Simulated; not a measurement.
Input (wB97M-V/def2-TZVPD):

Input:
```yaml
crystal:
  periodic: [false, false, false]
  atoms:
    - {symbol: I, position_ang: [-0.00000000, -0.00000000, -1.66521061]}
    - {symbol: I, position_ang: [0.00000000, 0.00000000, 1.66521061]}
basis:
  gaussian:
    orbitals: def2-TZVPD
hamiltonian:
  xc: {name: wB97M-V}
total_charge: -1
magnetization: {spin_polarized: true, initial_magnetization: 1}
output: {forces: true}
```

Output:

```
Functional definition: wB97M-V
integrals: 0.06 GiB planned
886 factors; their error is unknown
integrals: 0.09 GiB planned
226 factors; integrals over basis functions are off by at most 4.7e-4 eV
mean field: 0.86 GiB planned
mean field evaluation 1: about -16203.5194 eV, gradient 9.3e0 eV
mean field evaluation 2: about -16203.6906 eV, gradient 8.2e0 eV
mean field evaluation 4: about -16203.8568 eV, gradient 3.2e-1 eV
mean field evaluation 8: about -16204.1457 eV, gradient 8.4e-3 eV
mean field evaluation 16: about -16204.1457 eV, gradient 6.8e-5 eV
mean field -16204.14570771 eV, -595.4913711940 hartree, gradient 1.2e-5 eV, S^2 0.755879; 1 other end points of the search recorded, 0 dependent functions left out
the calculation of the forces begins
reference -16204.14577004 eV, -595.4913734846 hartree; 26, 25 occupied and 92, 93 virtual orbitals, 886 factors
Total energy: -16204.14577004 eV, -595.4913734846 hartree
Atom 0 at    -0.000000    -0.000000    -1.665211 Å, force    -0.000000    -0.000000     0.272483 eV/Å
Atom 1 at     0.000000     0.000000     1.665211 Å, force     0.000000     0.000000    -0.272483 eV/Å
Dipole moment:     0.000000    -0.000000    -0.000000 e Å
```
